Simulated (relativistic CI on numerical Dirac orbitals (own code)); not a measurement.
Radial parameters of Ds XLIII

Computed by Dirac-Coulomb-Breit CI, separate exchange-only KLI orbitals for each configuration, model QED (radiative potential, 1s self-energy scaled to tabulated hydrogen-like ionisation energies), unscaled Slater integrals (own radial code, finite nucleus).

Slater integrals F^k, G^k are unscaled and averaged over j, outside the closed core [Kr] 4d10 4f14; ζ comes from projecting the Hamiltonian with its Breit term on Σ l·s of the shell.

- 5s2.5p5.5d: ζ(5p) = 1.2334e+06, F^2(5p,5d) = 201180, G^1(5p,5d) = 246450, G^3(5p,5d) = 158060, ζ(5d) = 122910 cm⁻¹; <r>(5p) = 0.4873, <r^2>(5p) = 0.2667, <r>(5d) = 0.5252, <r^2>(5d) = 0.3106 (bohr units).
- 5s2.5p5.5f: ζ(5p) = 1.2347e+06, F^2(5p,5f) = 193900, G^2(5p,5f) = 179700, G^4(5p,5f) = 126540, ζ(5f) = 23386 cm⁻¹; <r>(5p) = 0.4873, <r^2>(5p) = 0.2668, <r>(5f) = 0.5438, <r^2>(5f) = 0.3356 (bohr units).
- 5s.5p6.5d: G^2(5s,5d) = 180690, ζ(5d) = 122750 cm⁻¹; <r>(5s) = 0.4434, <r^2>(5s) = 0.2197, <r>(5d) = 0.525, <r^2>(5d) = 0.3105 (bohr units).

Averages of the first 10 configurations, taken without configuration mixing, which lowers the lowest level and can move excited configurations by several eV; other configurations of the list can lie among them:

```tsv
Configuration	Parity	States	Average energy above the lowest level (eV)
5s2.5p6	even	1	0.1
5s2.5p5.5d	odd	60	261.7
5s2.5p5.5f	even	84	489.2
5s.5p6.5d	even	20	532.9
5s2.5p5.5g	odd	108	691.9
5s.5p6.5f	odd	28	761.0
5s2.5p5.6s	odd	12	569.0
5s.5p6.5g	even	36	963.8
5p6.5d2	even	45	1070.4
5p5.5d3	odd	720	1330.0
```

Cost: the run behind this took 1.2 s on one thread of Arm Neoverse V2. The host was shared with other jobs.
